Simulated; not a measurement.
Results of a calculation; reference values are marked as such.
Task: Coulomb parameter of the 5f shell of neutral plutonium in the model configuration [Rn] 5f4.5 6d1.5 7s2, as a second difference U = [E(n + 0.25) + E(n - 0.25) - 2 E(n)] / (0.25)^2 with all orbitals relaxed. "Bare": the charge of the atom changes with n. "Screened": the 6d shell takes up the change at fixed total charge, which measures U(5f,5f) + U(6d,6d) - 2 U(5f,6d). Code: a radial shooting solver on a logarithmic mesh with Libxc functionals. Model: Dirac Kohn-Sham, PBEsol, spin-unpolarised, spherical densities, finite nucleus; open shells are shared between the two j in proportion to 2j + 1; Fermi nuclear charge, rms radius 5.8948 fm. Estimate both.

Result: U(bare) = 10.110 eV, U(screened by 6d) = 2.557 eV, against the Slater integral F0(5f,5f) = 18.778 eV with frozen orbitals. The step up makes a negative ion, whose loosely bound charge lowers the bare value.

Cost: 5 timed runs behind this needed 0.16 to 0.17 s of wall time each (median 0.16 s), on one thread (processor not recorded).
